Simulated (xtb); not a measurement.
Input for xtb:
```
$ xtb mol.xyz --gfn 1 --json

# file mol.xyz
16

C      2.10718030    -0.10566990     0.05077275
N      0.69270521     0.08905907    -0.09332066
C      0.14997135     0.98033666    -1.08972839
C     -1.32752946     1.09849129    -0.69883366
C     -1.60250964    -0.19679329     0.06324944
C     -0.23541035    -0.62430679     0.57963264
O     -0.00257823    -1.45674522     1.42691988
H      2.59806457     0.83177957     0.32361649
H      2.54565104    -0.47833752    -0.87929269
H      2.25899065    -0.83912003     0.84118692
H      0.27013507     0.54960589    -2.09371243
H      0.67024368     1.94223616    -1.06616009
H     -1.46840915     1.95525366    -0.03929380
H     -1.97158737     1.22354647    -1.56688659
H     -2.30886961    -0.08111558     0.88246881
H     -1.97274293    -0.98564829    -0.59459778
```

Problem. Give the HOMO-LUMO gap at the level GFN1-xTB (xtb 6.7.1).

Solution. 5.23 eV

Problem. Give the partial charges in atom order at the level GFN1-xTB.

Solution. C1 0.07, N2 -0.28, C3 0.08, C4 -0.06, C5 -0.09, C6 0.47, O7 -0.56, H8 0.03, H9 0.03, H10 0.07, H11 0.03, H12 0.03, H13 0.04, H14 0.03, H15 0.05, H16 0.05

Problem. Give the dipole moment at the level GFN1-xTB.

Solution. 5.16 D
